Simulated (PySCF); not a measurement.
Computed properties of C₆H₆O, SMILES C=C=C1C=COC1

C6H6O, SMILES C=C=C1C=COC1. Geometry: B3LYP-D3(BJ)/def2-SVP. The structure was generated by enumeration, and PubChem lists no compound with its InChIKey, so it may never have been made. Other conformers were not sampled. All values are computed for the isolated molecule unless a solvent is named; none is compared with measurement here.

**Structure.** The optimised structure has Cs symmetry. All 33 harmonic modes at B3LYP-D3(BJ)/def2-SVP (PySCF) are real, so it is a minimum. With heavy atoms numbered as in [CH2:1]=[C:2]=[C:3]1[CH:4]=[CH:5][O:6][CH2:7]1, the shortest bond between them is C1–C2 at 1.309 Å and the longest C3–C7 at 1.530 Å.

**Vibrations.** The strongest infrared lines (harmonic, unscaled, degenerate partners summed) lie at 1648 cm⁻¹ (123 km/mol, C 88 %, H 10 %), 1172 cm⁻¹ (84 km/mol, H 45 %, C 39 %, O 16 %), 972 cm⁻¹ (60 km/mol, C 61 %, O 26 %, H 13 %). The softest mode is at 99 cm⁻¹ and the zero-point energy is 63.7 kcal/mol.

**Electronic structure.** M06-2X/def2-TZVP (PySCF) places the frontier levels at -6.90 and 0.40 eV, a gap of 7.30 eV, and gives a dipole moment of 0.34 D and a mean polarisability of 78.3 bohr³. PBE/def2-TZVP (PySCF) at the same geometry gives -4.75 and -1.32 eV, so its gap is 3.87 eV narrower. An orbital gap is neither the optical nor the fundamental gap.

**Excitations.** TDA-PBE0/def2-SVPD (PySCF) has S1 at 4.45 eV (278 nm, f = 0.000, dark); the most intense of the 10 singlets computed lies at 5.26 eV (f = 0.57). T1 (TDA) is at 2.92 eV, 1.53 eV under S1. TDA-PBE/def2-SVPD (PySCF) puts S1 at 4.02 eV. No vertical singlet excitation falls in the visible range (under 3.1 eV).

**NMR.** GIAO shifts at B3LYP/pcSseg-1 (PySCF) (non-relativistic, atoms alike by connectivity averaged): ¹³C from 78.0 to 219.6 ppm against TMS; ¹H from 5.2 to 6.6 ppm against TMS.

**Solvation.** SMD-PBE0/def2-SVP (PySCF) gives -1.1 kcal/mol in water, -5.5 kcal/mol in dichloromethane, -3.9 kcal/mol in n-hexane (1 M in both phases, gas-phase geometry); of these solvents dichloromethane holds the molecule best.
